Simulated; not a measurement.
## Nudged elastic band run: C2H10AlNOSi

The input (input.yaml):

```yaml
crystal:
  periodic: [false, false, false]
  atoms:
    - { symbol: C, position_ang: [0.738058, 0.808968, 1.850866] }
    - { symbol: "N", position_ang: [1.296699, 0.305553, 0.515441] }
    - { symbol: Si, position_ang: [0.078568, -0.75501, -0.321037] }
    - { symbol: Al, position_ang: [0.976608, -1.621387, -2.276411] }
    - { symbol: C, position_ang: [-1.392678, 0.447669, -0.599022] }
    - { symbol: O, position_ang: [-1.916883, 0.876564, 0.746353] }
    - { symbol: H, position_ang: [1.345185, 1.669055, 2.216025] }
    - { symbol: H, position_ang: [0.723095, 0.034263, 2.658408] }
    - { symbol: H, position_ang: [-0.321564, 1.132363, 1.657996] }
    - { symbol: H, position_ang: [2.159551, -0.277829, 0.762067] }
    - { symbol: H, position_ang: [-0.4604, -1.791699, 0.578175] }
    - { symbol: H, position_ang: [2.351776, -2.256932, -2.26694] }
    - { symbol: H, position_ang: [0.192239, -1.575118, -3.571613] }
    - { symbol: H, position_ang: [-1.047296, 1.335271, -1.189358] }
    - { symbol: H, position_ang: [-2.209747, -0.031909, -1.201899] }
    - { symbol: H, position_ang: [-2.53611, 1.677479, 0.485249] }
basis:
  gaussian: { orbitals: STO-3G }
hamiltonian:
  xc: blyp
  dispersion: d4
neb:
  order_check: false
  images: 5
  f_tol: 0.05
  max_iterations: 60
  initial_path: idpp
  spring: 0.1
  final_atoms:
    - { symbol: C, position_ang: [1.68881541, 0.19416102, 1.75712497] }
    - { symbol: "N", position_ang: [0.48253167, 0.80189765, 1.04021605] }
    - { symbol: Si, position_ang: [-0.35887056, -0.4278194, -0.02480844] }
    - { symbol: Al, position_ang: [0.98692491, -1.51580649, -1.58684307] }
    - { symbol: C, position_ang: [-1.77738456, 0.55546578, -0.86692071] }
    - { symbol: O, position_ang: [-2.80431447, 0.90318712, 0.16480144] }
    - { symbol: H, position_ang: [2.17750112, 0.97295875, 2.3846086] }
    - { symbol: H, position_ang: [2.48126397, -0.24450625, 1.0925947] }
    - { symbol: H, position_ang: [1.33229213, -0.61592606, 2.43037559] }
    - { symbol: H, position_ang: [0.90989364, 1.54798414, 0.39799621] }
    - { symbol: H, position_ang: [-0.98024671, -1.34867261, 0.92604352] }
    - { symbol: H, position_ang: [1.58434639, -2.87897448, -1.29755402] }
    - { symbol: H, position_ang: [1.32498038, -0.84356382, -2.90306499] }
    - { symbol: H, position_ang: [-1.35875022, 1.47571035, -1.35854493] }
    - { symbol: H, position_ang: [-2.22631135, -0.05249926, -1.70100857] }
    - { symbol: H, position_ang: [-3.48557076, 1.45370456, -0.41071633] }
```

Launched with:

```bash
$ dft run input.yaml --threads 1 --pin off --max-ram 2048MiB --backend cpu --events-out ev --progress --plain --runs-dir out
```

Output, in part (warnings, iteration lines, the closing report on the highest movable image, with atoms numbered from 0):

```
NEB end point (image 0): max|allowed force component| = 1.093e-2 eV/Å (the criterion of neb.relax_end_points is 1.000e-2)
NEB end point (image 6): max|allowed force component| = 1.185e-2 eV/Å (the criterion of neb.relax_end_points is 1.000e-2)
NEB iter   1: max|band force component| = 1.532e0 eV/Å  barrier→ = 0.4404 eV  barrier← = 0.2565 eV  Δτ_max = 0.2000 Å  (172 SCF iters)
NEB iter   2: max|band force component| = 3.020e-1 eV/Å  barrier→ = 0.2678 eV  barrier← = 0.0840 eV  CI = image 3  Δτ_max = 0.1575 Å  (126 SCF iters)
NEB iter   3: max|band force component| = 2.026e-1 eV/Å  barrier→ = 0.2474 eV  barrier← = 0.0635 eV  CI = image 3  Δτ_max = 0.0499 Å  (128 SCF iters)
NEB iter   4: max|band force component| = 1.546e-1 eV/Å  barrier→ = 0.2419 eV  barrier← = 0.0581 eV  CI = image 3  Δτ_max = 0.1043 Å  (129 SCF iters)
NEB iter   5: max|band force component| = 1.185e-1 eV/Å  barrier→ = 0.2392 eV  barrier← = 0.0554 eV  CI = image 3  Δτ_max = 0.0153 Å  (128 SCF iters)
NEB iter   6: max|band force component| = 9.053e-2 eV/Å  barrier→ = 0.2381 eV  barrier← = 0.0543 eV  CI = image 3  Δτ_max = 0.0394 Å  (119 SCF iters)
NEB iter   7: max|band force component| = 2.663e-2 eV/Å  barrier→ = 0.2372 eV  barrier← = 0.0534 eV  CI = image 3  Δτ_max = 0.0000 Å  (260 SCF iters)
Total energy: -19998.86096289 eV, -734.9445846714 hartree
Atom 0 at     1.250771     0.566594     2.035811 Å, force     0.008644    -0.004581     0.002089 eV/Å
Atom 1 at     0.936127     0.813494     0.563923 Å, force    -0.010686    -0.000309     0.001491 eV/Å
Atom 2 at    -0.167802    -0.454984    -0.164446 Å, force     0.002756    -0.011703     0.011142 eV/Å
Atom 3 at     0.891192    -1.900118    -1.645989 Å, force     0.004410     0.009070    -0.002863 eV/Å
Atom 4 at    -1.590558     0.528221    -1.005597 Å, force     0.013618    -0.001104    -0.016329 eV/Å
Atom 5 at    -2.464802     1.107416     0.062140 Å, force    -0.003209     0.000686     0.004426 eV/Å
Atom 6 at     1.922525     1.373962     2.406979 Å, force    -0.001392     0.005124    -0.004805 eV/Å
Atom 7 at     1.745250    -0.413583     2.268432 Å, force    -0.003539    -0.001276    -0.004383 eV/Å
Atom 8 at     0.303949     0.611375     2.616934 Å, force     0.001287    -0.004465    -0.014192 eV/Å
Atom 9 at     1.888743     0.770978     0.078181 Å, force    -0.005457    -0.004486     0.007414 eV/Å
Atom 10 at    -0.797191    -1.145671     0.961093 Å, force     0.000791     0.007754     0.006057 eV/Å
Atom 11 at     1.716718    -3.059042    -1.124952 Å, force    -0.002974     0.003987     0.001831 eV/Å
Atom 12 at     0.823200    -1.661703    -3.140526 Å, force     0.001585    -0.006175    -0.001663 eV/Å
Atom 13 at    -1.158397     1.328548    -1.664112 Å, force    -0.005897     0.002992     0.005780 eV/Å
Atom 14 at    -2.176816    -0.146062    -1.690575 Å, force     0.001379     0.001849     0.003816 eV/Å
Atom 15 at    -3.145808     1.657876    -0.512996 Å, force    -0.001316     0.002637     0.000186 eV/Å
Dipole moment:     0.190557    -0.312448    -0.319716 e Å
```

The run converged. Another band between the same ends (5 images) ends at a top of the same energy, where a vibrational analysis finds 2 clearly imaginary modes. Limits of this set-up: minimal basis.

Final band (atoms are numbered from 1 in the order of the input):

```json
{"image": "0", "path coordinate (Å)": "0.00", "energy (kcal/mol)": "0.0", "dihedral C1–N2–Si3–Al4 (°)": "-176"}
{"image": "1", "path coordinate (Å)": "1.19", "energy (kcal/mol)": "2.1", "dihedral C1–N2–Si3–Al4 (°)": "-155"}
{"image": "2", "path coordinate (Å)": "2.40", "energy (kcal/mol)": "4.6", "dihedral C1–N2–Si3–Al4 (°)": "-133"}
{"image": "3", "path coordinate (Å)": "3.61", "energy (kcal/mol)": "5.5", "dihedral C1–N2–Si3–Al4 (°)": "-108"}
{"image": "4", "path coordinate (Å)": "4.48", "energy (kcal/mol)": "5.1", "dihedral C1–N2–Si3–Al4 (°)": "-89"}
{"image": "5", "path coordinate (Å)": "5.36", "energy (kcal/mol)": "4.5", "dihedral C1–N2–Si3–Al4 (°)": "-71"}
{"image": "6", "path coordinate (Å)": "6.25", "energy (kcal/mol)": "4.2", "dihedral C1–N2–Si3–Al4 (°)": "-54"}
```

Run time: 2.6 min on 1 thread of Arm Neoverse V1, with other jobs on the host, peak memory 0.11 GiB.
